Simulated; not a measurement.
Species: La. Configuration: [Xe] 5d2 6s1 (not the ground configuration). Calculated with a radial shooting solver on a logarithmic mesh with Libxc functionals: scalar-relativistic Kohn-Sham, BLYP, spin-unpolarised, spherical densities, finite nucleus; Fermi nuclear charge, rms radius 4.855 fm.

Local quantities along the radius. ELF = 1/(1 + alpha^2) is the electron localisation function; alpha = (tau - tau_W)/tau_unif compares the Pauli kinetic energy density with that of the uniform gas; -r V(r) is the screened charge that the Kohn-Sham potential presents (atomic units). tau is taken from the large components.

r (bohr)	ELF	alpha	-r V(r)
0.001427	0.999	0.02426	56.61
0.001981	0.999	0.02567	56.44
0.002728	0.999	0.02841	56.20
0.003757	0.999	0.03330	55.89
0.005173	0.998	0.04202	55.45
0.007182	0.997	0.05887	54.84
0.00989	0.991	0.09269	54.05
0.01362	0.972	0.1703	52.99
0.01876	0.880	0.3695	51.63
0.02604	0.565	0.8768	49.83
0.03586	0.325	1.441	47.62
0.04938	0.465	1.073	44.92
0.068	0.721	0.6216	41.68
0.0944	0.676	0.6924	37.75
0.13	0.355	1.348	33.38
0.179	0.499	1.001	28.71
0.2465	0.758	0.5652	23.92
0.3422	0.441	1.125	19.14
0.4713	0.290	1.566	14.74
0.6491	0.764	0.5558	10.86
0.8939	0.525	0.9519	7.495
1.241	0.295	1.547	4.949
1.709	0.719	0.6258	3.238
2.353	0.506	0.9885	1.998
3.241	0.152	2.360	1.256
4.499	0.193	2.043	0.8405
6.195	0.184	2.106	0.5872
8.532	0.040	4.911	0.3848
11.75	0.001	26.23	0.2427

On this mesh the ELF has minima near r = 0.036, 0.15, 0.40, 1.1, 3.8 bohr, which separate the shells, and maxima near 0.080 (0.75), 0.25 (0.76), 0.65 (0.76), 1.7 (0.72), 5.3 (0.22).

Self-consistent cycle (total energy in hartree, residual of the potential): 1: -8492.773325, 3e+00; 2: -8493.393590, 2e+00; 3: -8493.593816, 5e-01; 4: -8493.612482, 2e-02; 5: -8493.612665, 4e-03; 6: -8493.612837, 5e-04; 7: -8493.612803, 4e-04; 8: -8493.612803, 1e-04; 9: -8493.612802, 6e-05; 10: -8493.612802, 1e-05; 11: -8493.612802, 6e-06; 12: -8493.612802, 1e-07; 13: -8493.612802, 3e-08; 14: -8493.612802, 2e-08; 15: -8493.612802, 3e-09.

Timing: the calculation behind this took 0.19 s on one thread of Arm Neoverse N1. The host was shared with other jobs.
